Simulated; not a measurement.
Species: NO2 (charge 0, doublet). SMILES: [O][N][O]
Geometry: optimised at B3LYP-D3(BJ)/def2-TZVP.

Wanted: vertical electron affinity (to the singlet state of charge -1; a negative value means that the extra electron is unbound and the number depends on the basis; each state is the SCF solution reached for its spin; for the singlet T1 is 0.026), in eV. Conventions: valence correlation only, UHF/UKS for unpaired electrons, spin-orbit terms neglected. No relativistic terms. Anions need diffuse functions: plain sets have none, and the def2-D sets add few, on some elements no p functions. CBS marks a two-point X^-3 extrapolation of the correlation energy; Hartree-Fock from the larger set. [CCSD(T)-MP2]/basis is that difference in the basis named.

```json
[
 {"level": "HF/aug-cc-pVTZ", "program": "unnamed code", "vertical electron affinity (eV)": "0.78"},
 {"level": "PBE/def2-TZVPD", "program": "unnamed code", "vertical electron affinity (eV)": "1.07"},
 {"level": "PBE0/def2-TZVPD", "program": "unnamed code", "vertical electron affinity (eV)": "1.19"},
 {"level": "wB97M-V/def2-TZVPD", "program": "unnamed code", "vertical electron affinity (eV)": "1.39"},
 {"level": "wB97X-V/def2-TZVPD", "program": "unnamed code", "vertical electron affinity (eV)": "1.31"},
 {"level": "wB97X/def2-TZVPD", "program": "unnamed code", "vertical electron affinity (eV)": "1.34"},
 {"level": "RI-MP2/CBS(aug-cc-pVTZ,aug-cc-pVQZ)+[CCSD(T)-MP2]/aug-cc-pVTZ", "program": "unnamed code", "vertical electron affinity (eV)": "1.42"}
]
```
